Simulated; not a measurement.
Reactions of `CO[SiH](F)[O][GeH3]`.

Calculated with an electronic-structure code (gas phase, PBE0-D4/def2-TZVP geometries, no zero-point term in ΔE). CCSD(T)/CBS is the MP2 limit (def2-TZVPP, def2-QZVPP) plus CCSD(T) − MP2 in def2-TZVPP, frozen cores. This one scheme is used for every species. DFT in def2-TZVPP. Triplets are unrestricted, without spin–orbit coupling. For Ge, Se, Ti outer-core shells are correlated without core-valence functions, which leaves a few kJ/mol of doubt a bond. Scalar relativity is left out up to krypton. Each species was taken in one conformer, which may not be the lowest.

| reaction | HF/CBS(def2) (kcal/mol) | MP2/CBS(def2) (kcal/mol) | ωB97X-V (kcal/mol) |
| --- | --- | --- | --- |
| `CO[SiH](F)[O][GeH3]` + `[OH][Ti]([F])([F])[SeH]` → `O[SiH](F)[O][GeH3]` + `C[O][Ti]([F])([F])[SeH]` | -4.3 | -6.1 | -4.1 |
| `CO[SiH](F)[O][GeH3]` → `CO[Si]F` + `[OH][GeH3]` | 70.5 | 69.2 | 66.9 |
| `CO[SiH](F)[O][GeH3]` + H₂ → `CO[SiH2][O][GeH3]` + H–F | 37.0 | 36.7 | 36.4 |
| `CO[SiH](F)[O][GeH3]` → `[CH2]` (triplet) + `O[SiH](F)[O][GeH3]` | 58.4 | 92.2 | 94.4 |
| `CO[SiH](F)[O][GeH3]` + `CCN` → `CO[SiH](N)F` + `CC[O][GeH3]` | 19.6 | 17.7 | 17.0 |
| `CO[SiH](F)[O][GeH3]` + `BCB` → `BCBC` + `O[SiH](F)[O][GeH3]` | -21.7 | -27.4 | -24.4 |
| `CO[SiH](F)[O][GeH3]` + `CC(C)=[Se]` → `C[C]([GeH3])=[Se]` + `CO[SiH](F)OC` | 34.8 | 31.6 | 31.3 |
| `CO[SiH](F)[O][GeH3]` + `[CH3][GeH2][SiH2]Cl` → `[CH3][GeH2][GeH3]` + `CO[SiH](F)O[SiH2]Cl` | -23.2 | -23.8 | -21.6 |
| `CO[SiH](F)[O][GeH3]` + H₂ → `F[SiH2][O][GeH3]` + CH₃OH | 23.2 | 26.7 | 24.9 |
| `CO[SiH](F)[O][GeH3]` + `CO[SiH](O)Cl` → `CO[SiH](F)OC` + `O[SiH](Cl)[O][GeH3]` | 0.1 | 0.3 | 0.2 |

Question: Give the CCSD(T)/CBS values in the same order. (An estimate is asked.)

Answer: Computed: -5.3, 66.2, 36.0, 90.5, 17.7, -26.0, 30.7, -23.0, 25.5, 0.3 kcal/mol.

Largest T1 diagnostic: 0.023, for `[OH][Ti]([F])([F])[SeH]`.

Wall-clock times of runs on species here (2 to 13 atoms): PBE0-D4/def2-TZVPP single point (25 runs), 0.05 to 6.5 s each on 2 to 4 threads, plus one NVIDIA H100 GPU for 5 of the runs; PBE0-D4/def2-TZVP vibrational analysis (16 runs), 0.15 s to 3.3 min each on 2 to 4 threads, plus one NVIDIA H100 GPU for 2 of the runs. They ran on various AMD EPYC, Arm Neoverse and Intel Xeon processors (where recorded). Some hosts and some GPUs were shared, and the program was a development build.
